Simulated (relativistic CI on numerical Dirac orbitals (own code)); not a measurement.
## Energy levels of Rg³⁹⁺

Computed by Dirac-Coulomb-Breit CI, separate exchange-only KLI orbitals for each configuration, a model potential for QED, unscaled Slater integrals (own radial code, finite nucleus).

Configurations in the expansion (outside the closed core [Kr] 4d10 4f14): 5s2 5p6 5d4, 5s2 5p6 5d3 5f, 5s2 5p5 5d5, 5s2 5p6 5d3 5g, 5s2 5p6 5d3 6s, 5s 5p6 5d5, 5s2 5p6 5d2 5f 6s, 5s2 5p6 5d3 6p, 5s 5p6 5d4 5f, 5s2 5p6 5d2 6s 6p, 5s2 5p6 5d3 6d, 5s2 5p6 5d2 6s2, 5s2 5p6 5d 5f 6s2, 5s2 5p6 5d 5g 6s2, 5s2 5p6 5d 6s2 6p, 5p6 5d6, 5p5 5d7. Double excitations out of closed p, d and f shells are left out; levels of such configurations are missing from the list, as are those of other unlisted configurations, and high levels can miss mixing partners.

The lowest level is 5s2 5p6 5d4 3P_0, with 61 % of that term; Hund's rules for 5s2 5p6 5d4 give 5D with J = 0, of which the calculation keeps J, while another term leads.

```
No.  Configuration  Term  J  E (cm⁻¹)   %  Landé g
  1    5s2 5p6 5d4    3P  0         0  61         
  2    5s2 5p6 5d4    5D  1    277893  54    1.497
  3    5s2 5p6 5d4    3F  4    313803  27    1.057
  4    5s2 5p6 5d4    5D  2    321721  26    1.181
  5    5s2 5p6 5d4    3F  3    329867  31    1.100
  6    5s2 5p6 5d4    5D  2    579295  59    1.336
  7    5s2 5p6 5d4    5D  0    580032  68         
  8    5s2 5p6 5d4    3H  4    591011  40    1.139
  9    5s2 5p6 5d4    5D  3    594098  48    1.196
 10    5s2 5p6 5d4    3H  5    606892  66    1.086
 11    5s2 5p6 5d4    1I  6    617456  56    1.069
 12    5s2 5p6 5d4    3D  1    618221  46    1.039
 13    5s2 5p6 5d4    3F  3    625879  45    1.051
 14    5s2 5p6 5d4    3G  4    631117  51    1.036
 15    5s2 5p6 5d4    3F  2    633777  34    1.071
 16    5s2 5p6 5d4    3F  2    668073  54    0.966
 17    5s2 5p6 5d4    3F  4    681950  64    1.176
 18    5s2 5p6 5d4    1D  2    716465  51    1.090
 19    5s2 5p6 5d4    1S  0    763265  56         
 20    5s2 5p6 5d4    5D  4    893597  43    1.184
 21    5s2 5p6 5d4    3F  3    895676  39    1.232
 22    5s2 5p6 5d4    3D  1    908827  44    1.059
 23    5s2 5p6 5d4    3G  5    916410  66    1.139
 24    5s2 5p6 5d4    3H  6    919591  56    1.089
 25    5s2 5p6 5d4    3F  2    935461  45    1.057
 26    5s2 5p6 5d4    3D  3    941571  37    1.088
 27    5s2 5p6 5d4    1S  0    959601  66         
 28    5s2 5p6 5d4    3P  1    978968  86    1.390
 29    5s2 5p6 5d4    3F  3    981009  63    1.060
 30    5s2 5p6 5d4    1G  4    984005  61    1.055
 31    5s2 5p6 5d4    1D  2    991020  53    1.122
 32    5s2 5p6 5d4    3F  4   1224905  45    1.175
 33    5s2 5p6 5d4    1D  2   1248534  29    1.145
 34    5s2 5p6 5d4    3P  0   1313502  58         
 35    5p5 5d5(2D)   3F°  4   1598056  29    1.313
 36    5p5 5d5(2D)   3P°  2   1617253  24    1.247
 37    5p5 5d5(2D)   3D°  3   1651731  29    1.288
 38    5p5 5d5(2F)   3D°  1   1699385  31    0.891
 39    5p5 5d5(6S)   7P°  4   1860375  35    1.367
 40    5s2 5p5 5d5   5P°  3   1885746  21    1.330
 41    5p5 5d5(4D)   5F°  5   1889077  33    1.261
 42    5p5 5d5(4D)   5P°  2   1889602  19    1.247
 43    5p5 5d5(2G)   3H°  6   1894817  38    1.188
 44    5p5 5d5(4D)   5P°  1   1899385  32    1.528
 45    5p5 5d5(4P)   5D°  3   1900674  25    1.256
 46     5d3(2D) 5f   3H°  4   1903711  35    0.846
 47    5p5 5d5(2F)   3F°  4   1906704  39    1.134
 48    5p5 5d5(2S)   3P°  2   1910907  25    1.266
 49    5p5 5d5(2H)   3I°  7   1915394  46    1.157
 50     5d3(2D) 5f   3F°  2   1917246  30    0.942
 51    5p5 5d5(2D)   3F°  4   1924278  26    1.176
 52    5p5 5d5(2F)   3G°  5   1928634  32    1.094
 53    5p5 5d5(2F)   3F°  3   1936333  29    1.195
 54     5d3(2D) 5f   3G°  3   1944896  32    0.854
 55    5p5 5d5(2G)   3G°  4   1945669  25    1.167
 56    5p5 5d5(2G)   3H°  6   1948084  45    1.143
 57    5p5 5d5(2G)   3G°  5   1949649  33    1.156
 58    5p5 5d5(4P)   3D°  2   1955798  26    1.144
 59    5p5 5d5(2F)   3D°  1   1962872  39    0.839
 60    5p5 5d5(4F)   5D°  0   1973408  43         
 61    5p5 5d5(2G)   3F°  2   1974992  26    1.131
 62    5s2 5p5 5d5   3G°  3   1985575  15    1.169
 63    5p5 5d5(4G)   5F°  1   1995969  21    1.063
 64    5p5 5d5(2D)   3D°  2   2000465  37    1.129
 65    5p5 5d5(2D)   3F°  4   2005431  29    1.125
 66    5p5 5d5(2F)   3G°  5   2006267  40    1.109
 67    5p5 5d5(2F)   3D°  2   2030484  17    1.075
 68    5p5 5d5(2D)   3P°  1   2032575  37    1.025
 69    5p5 5d5(2I)   3H°  4   2032704  17    1.011
 70    5p5 5d5(2D)   3P°  0   2037809  74
```

Energies count from the lowest computed level; ° marks odd parity. Percentages are summed over parent terms; the parents shown are those of the largest component, closed shells are left out there.

The mean weight of the leading LS term, summed over parents, in these 70 levels is 41 %, and that of the leading jj configuration (from the same eigenvectors) 94 %, so jj coupling describes them better and the LS labels are nominal.

At this charge energies of transitions that change n are usually good to better than 1 %, and those within a shell (Δn = 0) to a few per cent. Terms inside the open d or f shell come out 10 to 20 % too wide with unscaled integrals.

LS names give the leading component of a level, which can be under half, so a name can repeat, a term be missing and a line seem to break the LS rules.

Cost: the run behind this took 3.6 s (wall time) on one thread of Arm Neoverse N1. The host was shared with other jobs, which can slow a run.
